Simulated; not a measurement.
Molecular dynamics of BrH5OSi

Input file:

```yaml
crystal:
  periodic: [false, false, false]
  atoms:
    - { symbol: Si, position_ang: [0.119927, 0.555664, -0.186366] }
    - { symbol: H, position_ang: [0.470859, -0.751104, -1.351787] }
    - { symbol: H, position_ang: [1.272774, 1.198822, -0.905293] }
    - { symbol: H, position_ang: [-1.163348, 1.128855, -0.684921] }
    - { symbol: O, position_ang: [0.679732, 0.588677, 1.374205] }
    - { symbol: H, position_ang: [-0.104258, -1.185553, -0.821754] }
    - { symbol: Br, position_ang: [-1.38121, -1.573816, 0.625202] }
    - { symbol: H, position_ang: [0.105623, 0.038454, 1.950715] }
basis:
  gaussian: { orbitals: def2-SVP }
hamiltonian:
  xc: pbe
  dispersion: d4
md:
  timestep: 0.5
  n_steps: 200
  ensemble: nve
  temperature: 100.0
  initial_velocities: maxwell_boltzmann
  seed: 4696
```

Run as:

```bash
$ dft run input.yaml --threads 2 --pin off --max-ram 3072MiB --backend cpu --events-out ev --progress --plain --runs-dir out
```

It starts at the highest image of a converged band, a first-order saddle point between two minima.

Output, in part (step lines, the closing report, with atoms numbered from 0):

```
md step     0: t =     0.00 fs  T =   100.0 K  F+E_penalty+E_count = -80022.55373536 eV  E_kin = 0.077556 eV  conserved = -80022.47617936 eV  (26 SCF iters)
md step     1: t =     0.50 fs  T =    99.2 K  F+E_penalty+E_count = -80022.55308014 eV  E_kin = 0.076902 eV  conserved = -80022.47617805 eV  (29 SCF iters)
md step     2: t =     1.00 fs  T =    96.7 K  F+E_penalty+E_count = -80022.55118066 eV  E_kin = 0.075010 eV  conserved = -80022.47617113 eV  (29 SCF iters)
md step     3: t =     1.50 fs  T =    92.8 K  F+E_penalty+E_count = -80022.54815763 eV  E_kin = 0.071998 eV  conserved = -80022.47615977 eV  (29 SCF iters)
md step     4: t =     2.00 fs  T =    87.8 K  F+E_penalty+E_count = -80022.54420902 eV  E_kin = 0.068065 eV  conserved = -80022.47614433 eV  (29 SCF iters)
md step     5: t =     2.50 fs  T =    81.8 K  F+E_penalty+E_count = -80022.53959039 eV  E_kin = 0.063463 eV  conserved = -80022.47612776 eV  (29 SCF iters)
md step     6: t =     3.00 fs  T =    75.4 K  F+E_penalty+E_count = -80022.53458127 eV  E_kin = 0.058471 eV  conserved = -80022.47611071 eV  (29 SCF iters)
md step     7: t =     3.50 fs  T =    68.8 K  F+E_penalty+E_count = -80022.52945963 eV  E_kin = 0.053364 eV  conserved = -80022.47609532 eV  (28 SCF iters)
[... lines left out ...]
Total energy: -80023.56600432 eV, -2940.8118087377 hartree
Atom 0 at    -0.020022     0.526067     0.204534 Å, force    -0.961123    -0.702186     1.305759 eV/Å
Atom 1 at     1.404847    -4.141032    -6.535564 Å, force    -0.019167     0.004818    -0.335010 eV/Å
Atom 2 at     0.691547     0.301928    -1.094929 Å, force     0.378137    -0.154038     0.383204 eV/Å
Atom 3 at    -0.940164     1.705053     0.050023 Å, force    -0.321072    -0.245819    -0.151731 eV/Å
Atom 4 at     0.880040     0.987032     1.610538 Å, force    -0.614135    -0.722462    -1.288283 eV/Å
Atom 5 at     1.449345    -4.151205    -5.778193 Å, force     0.019002    -0.004687     0.335307 eV/Å
Atom 6 at    -1.400505    -1.576768     0.558692 Å, force     1.255783     1.880656    -0.286359 eV/Å
Atom 7 at     0.225590     1.450671     2.175484 Å, force     0.262575    -0.056282     0.037115 eV/Å
Dipole moment:     0.072751     0.500482    -0.018593 e Å
```

The steps, from the saved trajectory:

| time (fs) | T (K) | potential energy less start (eV) | conserved less start (meV/atom) |
| --- | --- | --- | --- |
| 0.0 | 100 | 0.000 | 0.00 |
| 3.0 | 75 | 0.019 | 0.01 |
| 6.0 | 42 | 0.045 | 0.01 |
| 9.0 | 32 | 0.053 | 0.01 |
| 12.0 | 55 | 0.035 | 0.02 |
| 15.0 | 110 | -0.008 | 0.01 |
| 18.0 | 174 | -0.057 | 0.01 |
| 21.0 | 260 | -0.124 | 0.02 |
| 24.0 | 373 | -0.212 | 0.01 |
| 27.0 | 509 | -0.317 | 0.02 |
| 30.0 | 683 | -0.452 | 0.02 |
| 33.0 | 887 | -0.610 | 0.02 |
| 36.0 | 1128 | -0.797 | 0.01 |
| 39.0 | 1389 | -1.000 | 0.00 |
| 42.0 | 1642 | -1.196 | 0.01 |
| 45.0 | 1870 | -1.373 | 0.00 |
| 48.0 | 2030 | -1.497 | -0.01 |
| 51.0 | 2107 | -1.557 | -0.02 |
| 54.0 | 2075 | -1.532 | -0.02 |
| 57.0 | 1906 | -1.401 | -0.01 |
| 60.0 | 1657 | -1.207 | -0.01 |
| 63.0 | 1407 | -1.013 | 0.01 |
| 66.0 | 1264 | -0.903 | 0.03 |
| 69.0 | 1305 | -0.934 | 0.02 |
| 72.0 | 1475 | -1.066 | 0.00 |
| 75.0 | 1648 | -1.201 | -0.03 |
| 78.0 | 1734 | -1.268 | -0.02 |
| 81.0 | 1781 | -1.304 | 0.00 |
| 84.0 | 1862 | -1.366 | 0.00 |
| 87.0 | 1950 | -1.435 | -0.01 |
| 90.0 | 1984 | -1.461 | -0.03 |
| 93.0 | 1890 | -1.388 | -0.02 |
| 96.0 | 1696 | -1.238 | 0.00 |
| 99.0 | 1480 | -1.070 | 0.00 |

The run went to its last step. The conserved energy stayed within 0.029 meV per atom of its start (net change 0.0083 meV per atom), so the integration is sound. The system heated up, since it started high on the potential surface and ran downhill. A run of 0.1 ps of so small a system gives no equilibrium averages. The orbitals stay closed-shell, which can raise the energy where a bond breaks towards radicals; this wasn't checked here.

The step under study would form Si1–Br7, H2–H6 and break Si1–H2, H6–Br7. These pairs go: Si1–Br7 2.73 → 2.54 Å, H2–H6 0.89 → 0.76 Å, Si1–H2 1.79 → 8.32 Å, H6–Br7 1.97 → 7.41 Å. In the last frame they stand as after the step (other bonds may differ from the relaxed reactants and products). It ends as BrH3OSi + H2. Pairs count as bonded within 1.25 times the sum of covalent radii (0.12 Å more for H–H).

Last frame:

```xyz
8
Properties=species:S:1:pos:R:3
Si -0.020 0.526 0.204
H 1.405 -4.141 -6.536
H 0.692 0.302 -1.095
H -0.940 1.705 0.050
O 0.880 0.987 1.611
H 1.449 -4.151 -5.778
Br -1.401 -1.577 0.559
H 0.226 1.451 2.175
```

Run time: 4.1 min on 2 threads of Arm Neoverse V2, with other jobs on the host, peak memory 0.12 GiB.
